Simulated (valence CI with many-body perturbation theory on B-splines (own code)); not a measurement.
**E1 line list for Db24+**

Calculated by valence CI with perturbative core correlation (CI+MBPT): three valence electrons over a frozen Dirac-Fock core [Xe] 4f14 5d10, a basis of 8 s, 8 p, 9 d, 9 f, 6 g, 3 h, 2 i functions for each j, with the one-electron correlation potential Σ1, the two-electron term Σ2, the three-electron term Σ3, Breit, model QED; selected CI, second order for the rest (own B-spline code, finite nucleus).

No measured spectrum was set against this ion. As an estimate, terms of the open shell hold to a few per cent of their energy, and close levels can change places; configurations with another count of f electrons can be misplaced by thousands of cm⁻¹. Core correlation moves these levels by up to 13000 cm⁻¹, and in measured spectra 5 to 20 % of such shifts remained as error; rates that hang on mixing are uncertain with them. The start configuration was taken from a lighter ion of the sequence.

Lines 1 to 50 of 225 in falling wavelength, among levels below 238980 cm⁻¹, chosen from the strongest by gf and those to the six lowest levels. Wavelengths and rates use the calculated energies, so an error of 2000 cm⁻¹ moves a line at 14800 Å by 30 % and its rate by three times that or more. Electric multipoles are in the length gauge, E1 and E2 with the static RPA response of the core. Weak lines are less certain than strong ones. Lines between different terms over intervals too small for the method are left out, as are lines whose strength nearly cancels. The highest levels of a list are the least certain.

Levels are named by their leading jj configuration (3d3/2^4 stands for four electrons in 3d with j = 3/2), which in mixed levels can hold well under half, so a name can repeat and another be missing. Letters in brackets count levels of one name in rising energy.

```
λ vac (Å)                       Upper                        Lower   A (s⁻¹)  log gf  Branch %
    14800      (5f5/2^2 5f7/2) J=13/2          (5f7/2^2 6s) J=11/2  4.36e+01   -4.70       0.4
    13030       (5f5/2 5f7/2^2) J=1/2           (5f7/2^2 6s) J=1/2  3.53e+02   -4.75       0.0
    11720          (5f5/2^2 6s) J=5/2           (5f7/2 6s^2) J=7/2  2.32e+01   -5.54       0.1
     9043          (5f7/2 6s^2) J=7/2           (5f5/2^2 6s) J=7/2  6.09e+00   -6.22       0.7
     6869      (5f5/2^2 5f7/2) J=13/2          (5f7/2^2 6s) J=13/2  2.69e+02   -4.57       2.3
     4754   (5f5/2^2 5f7/2) J=3/2 [a]       (5f5/2 5f7/2 6s) J=1/2  1.40e+03   -4.72       1.2
     4472             (5f5/2^3) J=3/2   (5f5/2 5f7/2 6s) J=5/2 [a]  2.15e+03   -4.59       0.8
     3383          (5f7/2^2 6s) J=1/2        (5f5/2^2 5f7/2) J=1/2  7.46e+03   -4.59      57.0
     3256   (5f5/2^2 5f7/2) J=3/2 [a]   (5f5/2 5f7/2 6s) J=3/2 [b]  1.50e+04   -4.02      12.8
     3220          (5f5/2^2 6s) J=7/2           (5f5/2 6s^2) J=5/2  5.41e+02   -5.17     100.0
     3090   (5f5/2^2 5f7/2) J=9/2 [b]          (5f7/2^2 6s) J=11/2  1.24e+03   -4.75       0.4
     2926  (5f5/2 5f7/2 6s) J=9/2 [a]           (5f7/2 6s^2) J=7/2  6.55e+03   -4.08      86.9
     2840  (5f5/2 5f7/2^2) J=13/2 [a]          (5f7/2^2 6s) J=11/2  1.10e+04   -3.73      22.3
     2820  (5f5/2^2 5f7/2) J=11/2 [b]          (5f7/2^2 6s) J=13/2  7.54e+03   -3.97       1.5
     2801  (5f5/2 5f7/2 6s) J=7/2 [a]           (5f7/2 6s^2) J=7/2  3.08e+01   -6.54       0.2
     2791      (5f5/2^2 5f7/2) J=13/2  (5f5/2 5f7/2 6s) J=11/2 [b]  3.41e+03   -4.25      29.5
     2592   (5f5/2 5f7/2^2) J=5/2 [a]           (5f7/2^2 6s) J=3/2  2.21e+04   -3.87       6.5
     2525       (5f5/2^2 5f7/2) J=1/2       (5f5/2 5f7/2 6s) J=1/2  1.23e+04   -4.63       9.6
     2514   (5f5/2^2 5f7/2) J=3/2 [b]       (5f5/2 5f7/2 6s) J=1/2  1.87e+04   -4.15       4.2
     2488   (5f5/2^2 5f7/2) J=3/2 [a]   (5f5/2 5f7/2 6s) J=5/2 [b]  3.91e+04   -3.84      33.4
     2435   (5f5/2 5f7/2^2) J=3/2 [a]           (5f7/2^2 6s) J=5/2  4.03e+04   -3.84       9.1
     2376   (5f5/2^2 5f7/2) J=7/2 [a]   (5f5/2 5f7/2 6s) J=5/2 [b]  6.28e+03   -4.37       5.8
     2325  (5f5/2 5f7/2^2) J=13/2 [a]          (5f7/2^2 6s) J=13/2  1.02e+04   -3.94      20.8
     2320  (5f5/2 5f7/2 6s) J=9/2 [b]           (5f7/2 6s^2) J=7/2  8.88e+03   -4.15      90.4
     2314   (5f5/2^2 5f7/2) J=9/2 [b]           (5f7/2^2 6s) J=9/2  3.72e+03   -4.52       1.3
     2249          (5f5/2^2 6s) J=3/2           (5f5/2 6s^2) J=5/2  2.08e+04   -4.20     100.0
     2241  (5f5/2 5f7/2 6s) J=5/2 [a]           (5f7/2 6s^2) J=7/2  1.30e+02   -6.23       0.2
     2188  (5f5/2^2 5f7/2) J=11/2 [a]   (5f5/2 5f7/2 6s) J=9/2 [a]  3.71e+03   -4.50      33.8
     2179   (5f5/2^2 5f7/2) J=9/2 [a]   (5f5/2 5f7/2 6s) J=7/2 [b]  1.91e+04   -3.87      27.3
     2176      (5f5/2^2 5f7/2) J=13/2      (5f5/2 5f7/2 6s) J=13/2  3.34e+03   -4.48      28.9
     2165   (5f5/2 5f7/2^2) J=9/2 [a]           (5f7/2^2 6s) J=7/2  1.89e+04   -3.88      11.4
     2121  (5f5/2 5f7/2 6s) J=7/2 [b]           (5f7/2 6s^2) J=7/2  1.39e+04   -4.13      24.6
     2081   (5f5/2 5f7/2^2) J=5/2 [a]           (5f7/2^2 6s) J=5/2  4.90e+04   -3.72      14.3
     2079             (5f5/2^3) J=9/2           (5f5/2^2 6s) J=9/2  7.21e+03   -4.33      57.6
     2038  (5f5/2^2 5f7/2) J=11/2 [a]  (5f5/2 5f7/2 6s) J=11/2 [a]  3.44e+03   -4.59      31.3
     2022   (5f5/2^2 5f7/2) J=3/2 [b]   (5f5/2 5f7/2 6s) J=3/2 [b]  1.05e+04   -4.59       2.4
     2013   (5f5/2^2 5f7/2) J=5/2 [b]   (5f5/2 5f7/2 6s) J=3/2 [b]  1.69e+04   -4.21       6.1
     2003   (5f5/2^2 5f7/2) J=9/2 [a]   (5f5/2 5f7/2 6s) J=9/2 [b]  1.81e+04   -3.96      25.8
     1998  (5f5/2 5f7/2^2) J=11/2 [a]          (5f7/2^2 6s) J=11/2  2.52e+04   -3.74      25.0
     1975          (5f5/2^2 6s) J=5/2           (5f5/2 6s^2) J=5/2  1.95e+04   -4.17      99.9
     1890   (5f5/2^2 5f7/2) J=5/2 [a]   (5f5/2 5f7/2 6s) J=7/2 [b]  1.30e+04   -4.38       7.0
     1821   (5f5/2^2 5f7/2) J=7/2 [a]   (5f5/2 5f7/2 6s) J=7/2 [b]  8.08e+03   -4.49       7.5
     1804   (5f5/2^2 5f7/2) J=5/2 [a]   (5f5/2 5f7/2 6s) J=5/2 [a]  6.47e+03   -4.72       3.4
     1800   (5f5/2^2 5f7/2) J=3/2 [a]   (5f5/2 5f7/2 6s) J=5/2 [a]  1.99e+04   -4.41      17.0
     1782             (5f5/2^3) J=9/2           (5f5/2^2 6s) J=7/2  5.26e+03   -4.60      42.1
     1774   (5f5/2 5f7/2^2) J=5/2 [b]           (5f7/2^2 6s) J=3/2  2.53e+04   -4.14       2.4
     1773   (5f5/2 5f7/2^2) J=9/2 [a]           (5f7/2^2 6s) J=9/2  2.86e+04   -3.87      17.3
     1763  (5f5/2^2 5f7/2) J=11/2 [b]  (5f5/2 5f7/2 6s) J=11/2 [b]  9.08e+04   -3.29      18.0
     1744   (5f5/2^2 5f7/2) J=9/2 [a]   (5f5/2 5f7/2 6s) J=7/2 [a]  7.87e+03   -4.44      11.2
     1741   (5f5/2^2 5f7/2) J=7/2 [a]   (5f5/2 5f7/2 6s) J=5/2 [a]  5.26e+04   -3.72      48.5
```

The calculation behind this took 2.9 min (wall time) on one thread of Arm Neoverse V1. The host was shared, so the time is rough.
